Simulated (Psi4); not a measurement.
Someone meant to run HF/def2-SVP run with Psi4 1.11 on I$_{3}$Sb, triplet (typed; the unrestricted solution is spin-contaminated), at the geometry of the source list (a higher spin typed on purpose: for a closed-shell molecule this is an excited state) (core potentials on I, Sb).

Here is a job for Psi4.
```
memory 2 GB

molecule {
0 3
Sb    0.00070000    0.00200000    0.99470000
I    -1.87070000   -1.50500000   -0.33200000
I    -0.36780000    2.37070000   -0.33110000
I     2.23790000   -0.86770000   -0.33160000
}

set {
  basis 6-311g**
  reference uhf
}

energy('scf')
print_variables()
```

Output, abridged:

```
Traceback (most recent call last):
  File "psi4", line 375, in <module>
  File "<string>", line 25, in <module>
  File "site-packages/psi4/driver/driver.py", line 533, in energy
  File "site-packages/psi4/driver/procrouting/proc.py", line 2760, in run_scf
  File "site-packages/psi4/driver/procrouting/proc.py", line 1934, in scf_helper
  File "site-packages/psi4/driver/p4util/python_helpers.py", line 229, in _core_wavefunction_build
  File "site-packages/psi4/driver/p4util/python_helpers.py", line 169, in _pybuild_basis
  File "site-packages/psi4/driver/qcdb/libmintsbasisset.py", line 722, in pyconstruct
  File "site-packages/psi4/driver/qcdb/libmintsbasisset.py", line 976, in construct

psi4.driver.qcdb.exceptions.BasisSetNotFound: BasisSet::construct: Unable to find a basis set for atom 1 for key BASIS among:
  Shell Entries: ['SB']
  Basis Sets: [('6-311G**', '6-311G**', None)]
  File Path: tmp3w3f4drv, tmp3w3f4drv, basis
  Input Blocks:

Printing out the relevant lines from the Psithon --> Python processed input file:
    I     2.23790000   -0.86770000   -0.33160000
    """)
    core.IO.set_default_namespace("")
    core.set_global_option("BASIS", "6-311g**")
    core.set_global_option("REFERENCE", "uhf")
--> energy('scf')
    print_variables()

!----------------------------------------------------------------------------------!
!                                                                                  !
!  BasisSet::construct: Unable to find a basis set for atom 1 for key BASIS among: !
!   Shell Entries: ['SB']                                                          !
!   Basis Sets: [('6-311G**', '6-311G**', None)]                                   !
!   File Path: tmp3w3f4drv,      !
!     tmp3w3f4drv,               !
!     basis                                          !
!   Input Blocks:                                                                  !
!                                                                                  !
!----------------------------------------------------------------------------------!

QcdbException BasisSetNotFound: BasisSet::construct: Unable to find a basis set for atom 1 for key BASIS among:
  Shell Entries: ['SB']
  Basis Sets: [('6-311G**', '6-311G**', None)]
  File Path: tmp3w3f4drv, tmp3w3f4drv, basis
  Input Blocks:
```

Question: Diagnose this run.

Answer: 6-311G** has no functions for one of the elements. The program stops before any SCF cycle: `psi4.driver.qcdb.exceptions.BasisSetNotFound: BasisSet::construct: Unable to find a basis set for atom 1 for key BASIS among:`. Mend: use a set that covers all elements, such as def2-SVP.
```diff
 set {
-  basis 6-311g**
+  basis def2-svp
   reference uhf
```
The mended run converges to -1129.20583 Eh.
